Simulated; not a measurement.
Fm4+, configuration [Rn] 5f9 7p1 (not the ground configuration). Method: scalar-relativistic Kohn-Sham, r2SCAN, spin-unpolarised, spherical densities, finite nucleus; meta-GGA in the generalised Kohn-Sham scheme; Fermi nuclear charge, rms radius 5.89 fm (estimated from 0.836 A^(1/3) + 0.57 fm); computed with a radial shooting solver on a logarithmic mesh with Libxc functionals.

X-ray form factor f0, the Fourier transform of the density (f0(0) = 96):

| sin(theta)/lambda (1/angstrom) | f0 (electrons) |
|---|---|
| 0.05 | 95.040 |
| 0.1 | 92.443 |
| 0.15 | 88.803 |
| 0.2 | 84.618 |
| 0.25 | 80.193 |
| 0.3 | 75.737 |
| 0.4 | 67.402 |
| 0.5 | 60.393 |
| 0.6 | 54.668 |
| 0.8 | 45.823 |
| 1 | 39.192 |
| 1.25 | 32.880 |
| 1.5 | 27.858 |
| 2 | 20.254 |

Run time: the calculation behind this took 0.23 s (wall time) on one thread (processor not recorded).
